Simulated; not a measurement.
`F[SiH](Cl)C(F)(F)F` at its PBE0-D4/def2-TZVP geometry, where that method's forces vanish. Charge 0, multiplicity 1.

| atom | x (Å) | y (Å) | z (Å) |
| --- | --- | --- | --- |
| F1 | 0.572 | 1.993 | 0.078 |
| Si2 | 0.843 | 0.435 | 0.046 |
| Cl3 | 1.785 | -0.072 | -1.666 |
| C4 | -0.880 | -0.429 | 0.065 |
| F5 | -1.565 | -0.095 | 1.172 |
| F6 | -1.637 | -0.103 | -0.989 |
| F7 | -0.746 | -1.766 | 0.069 |
| H8 | 1.628 | 0.037 | 1.225 |

Question: For each bond, give half the difference of the two atoms' forces along it (eV/Å; positive pushes the atoms apart) under PBE-D4, r2SCAN-D4, B3LYP-D4, ωB97M-V in def2-TZVPP. (Estimate.)

Answer: the program gave:
```csv
bond,length (Å),PBE-D4,r2SCAN-D4,B3LYP-D4,ωB97M-V
F1–Si2,1.582,0.58,0.06,0.17,0.17
Si2–Cl3,2.019,0.16,0.05,0.18,0.06
Si2–C4,1.927,-0.40,-0.29,-0.21,-0.25
Si2–H8,1.471,0.00,-0.04,-0.18,-0.22
C4–F5,1.344,0.60,0.32,0.30,0.20
C4–F6,1.338,0.59,0.32,0.31,0.21
C4–F7,1.343,0.58,0.31,0.31,0.21
```

B3LYP here is the variant with VWN-RPA as its local correlation; programs differ in this.

Wall times of runs on this molecule (8 atoms): PBE-D4/def2-TZVPP single point, 2.8 s; r2SCAN-D4/def2-TZVPP single point, 5.5 s; wB97M-V/def2-TZVPP single point, 14 s; PBE0-D4/def2-TZVP vibrational analysis, 2.7 min. They ran on 4 threads (processor not recorded). The program was a development build.
